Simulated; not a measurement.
## Which is lower?

Two isomers of CH₅AlNSi (charge +1), singlet, relaxed at PBE0-D4/def2-TZVP (vibrations not checked).

A:

```
9
angstrom
Al -1.0640 2.0470 -0.9289
C -0.2225 0.3227 -0.1903
N 0.2480 -0.6412 0.2222
Si 0.9941 -2.1698 0.8710
H -0.9977 2.0278 -2.4855
H -1.5529 2.9322 0.2564
H 0.0909 -3.2119 0.3562
H 2.3384 -2.1520 0.2720
H 0.9519 -1.9648 2.3277
```

B:

```
9
angstrom
Al -0.2870 1.1600 -1.0916
N 1.0024 -0.0932 -0.1207
C 0.4707 -0.8620 0.7560
Si -1.3919 -0.3979 0.6915
H -0.5813 0.5648 -2.5119
H -0.1471 2.5927 -0.4705
H 2.0132 -0.1699 -0.2593
H 1.0708 -1.5692 1.3307
H -2.1498 -1.2252 1.6757
```

Program: an electronic-structure code. Basis: def2-TZVPP. Cores are frozen in the correlated methods. B3LYP uses VWN-RPA correlation.

(1) Which structure is lower at CCSD(T), and by how much? (An estimate is asked for; the value comes from the calculation.)

T1 diagnostic: at most 0.014.

## Answers

(1) By the calculation: A, by 149.7 kJ/mol (electronic energy, against the other). By their contacts, A is CH₅AlNSi ([AlH2][C][N][SiH3]), total charge +1 and B is CH₅AlNSi ([CH]1[NH][AlH2][SiH]1), total charge +1.

All methods give the same order:

| method | E(B) − E(A) (kJ/mol) |
| --- | --- |
| PBE-D4 | 113.0 |
| r2SCAN-D4 | 138.5 |
| PBE0-D4 | 117.8 |
| B3LYP-D4 | 142.2 |
| wB97M-V | 136.1 |
| HF | 187.3 |
| MP2 | 166.2 |
| CCSD | 153.2 |
| CCSD(T) | 149.7 |

Labels in which every atom is bracketed show which atoms are joined, not bond orders.

Timing: 12 timed runs behind this (inputs of 9 atoms) needed 2.4 to 64 s of wall time each (median 4 s), on 2 threads of Arm Neoverse V2 or Intel Xeon Platinum 8259CL. Among them: PBE-D4/def2-TZVPP (2 runs), 2.4 to 2.8 s each; CCSD(T)/def2-TZVPP (2 runs), 47 to 64 s each. The times give a sense of scale, and aren't a controlled comparison. The hosts were shared with other jobs. The program was a development build.
